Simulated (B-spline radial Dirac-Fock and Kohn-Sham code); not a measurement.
# Rf⁸⁴⁺: scattering cross sections and density moments

System: Rf⁸⁴⁺, configuration [Ar] 3d2 (predicted ground configuration).

The computed values come from a radial B-spline solver: relativistic Hartree-Fock (Dirac-Fock) wave functions, averaged over the configuration.

| Item | Value |
| --- | --- |
| Sum of ⟨r⟩ | 1.551 bohr |
| Sum of ⟨r²⟩ | 0.1804 bohr² |
| Sum of ⟨1/r⟩ | 709.68 per bohr |
| Langevin diamagnetic susceptibility | -0.143 × 10⁻⁶ cm³/mol |
| Lamb shielding (α²/3)Σ⟨1/r⟩ | 12600 ppm |

Coherent scattering is the Thomson cross section weighted by f₀², without anomalous dispersion; incoherent scattering is Klein-Nishina weighted by S. The Lamb formula is the non-relativistic shielding expression. Electron correlation is left out. A dash stands where the photon energy is too low for the impulse approximation behind that column.

```csv
hν (keV),coherent (b),incoherent (b),incoherent per electron (b)
1,266.0,–,–
2,265.6,–,–
17.4793,234.7,–,–
20,226.3,–,–
30,190.0,–,–
100,56.85,5.031,0.252
200,20.99,5.775,0.289
1000,1.300,3.991,0.200
```

Incoherent scattering overtakes coherent scattering between 200 and 1000 keV.
